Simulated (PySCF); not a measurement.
Bonds: Au1-N2 2.000 Å, Au1-Br8 2.370 Å, N2-C3 1.153 Å, C3-C4 1.447 Å. C4 carries H5, H6, H7.

Geometry: PBE0-D3(BJ)/def2-SVP; GIAO shifts from PySCF 2.14.0 with density-fitted response routines, gas phase, scalar relativity only through the core potential, averaged over equivalent atoms.

At PBE0/pcSseg-1 (def2-TZVP on Au) (147 basis functions, 13 s wall time on 1 thread of an Arm Neoverse V2, shared host):
| atoms | δ (ppm) |
| --- | --- |
| N2 | 217.8 |
| C3 | 110.3 |
| C4 | 1.3 |
| H5/H6/H7 | 2.17 |
| Br8 | -347.5 |

Shifts are taken against calculated references (same method and geometry level): ¹⁵N (σref 265.67) against NH3; ¹³C (σref 184.41), ¹H (σref 31.27) against TMS; ⁷⁹Br (σref 2584.45) vs HBr.

Q: Estimate the result of repeating the calculation with KT2/pcSseg-1 (def2-TZVP on Au).

A: 
```json
{"atoms": "N2", "δ at KT2/pcSseg-1 (def2-TZVP on Au)": "197.9", "change": "-19.9"}
{"atoms": "C3", "δ at KT2/pcSseg-1 (def2-TZVP on Au)": "95.2", "change": "-15.1"}
{"atoms": "C4", "δ at KT2/pcSseg-1 (def2-TZVP on Au)": "1.8", "change": "+0.5"}
{"atoms": "H5/H6/H7", "δ at KT2/pcSseg-1 (def2-TZVP on Au)": "2.17", "change": "+0.00"}
{"atoms": "Br8", "δ at KT2/pcSseg-1 (def2-TZVP on Au)": "-238.2", "change": "+109.3"}
```

References, each an isolated molecule treated in the same way: ¹⁵N (264.30 ppm) against NH3; ¹³C (183.22 ppm), ¹H (31.18 ppm) vs TMS; ⁷⁹Br (2576.58 ppm) vs HBr.

The largest change is at Br8 (bromine bonded to Au). Cost: 147 basis functions, 18 s wall time on 1 thread of an Arm Neoverse V2, shared host.

Au is described by an effective core potential, so it has no shielding of its own here; spin–orbit effects on the atoms bonded to it, which can be large, are absent, and the values of these neighbours are rough. Relativistic effects, spin–orbit coupling among them, are left out; they matter for Br and for the light atoms bonded to it. Experimental scales use liquid or dissolved standards, which lie at an offset from isolated NH3 (liquid NH3: subtract about 20 ppm). Unscaled 15N shifts of sp2 nitrogen come out 20 to 40 ppm too high even then.
